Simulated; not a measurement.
Values are calculated unless marked as measured or tabulated.
Q: Level of theory: scalar-relativistic Kohn-Sham, exchange-only LDA, spin-unpolarised, spherical densities, finite nucleus; Fermi nuclear charge, rms radius of each element as measured or else 0.836 A^(1/3) + 0.57 fm (a radial shooting solver on a logarithmic mesh with Libxc functionals). Response by self-consistent Sternheimer equations with the Hartree and adiabatic exchange-only LDA kernel, the relativistic mass of each level held fixed and spin-orbit coupling left out. For heavy and open-shell atoms this level of theory can miss by tens of per cent. Estimate the static dipole polarisabilities of Rf+ ([Rn] 5f14 6d1 7s2) and Sm3+ ([Xe] 4f5) and the C6 coefficients of the three pairs.

A: alpha = 46.72 and 6.597 bohr^3; C6 = 490.6 (Rf+-Rf+), 118.5 (Rf+-Sm3+), 37.69 (Sm3+-Sm3+) hartree bohr^6.

Time and hardware: of two timed runs behind this, the shorter took 1.2 s of wall time and the longer 3.4 s, on one thread (processor not recorded).
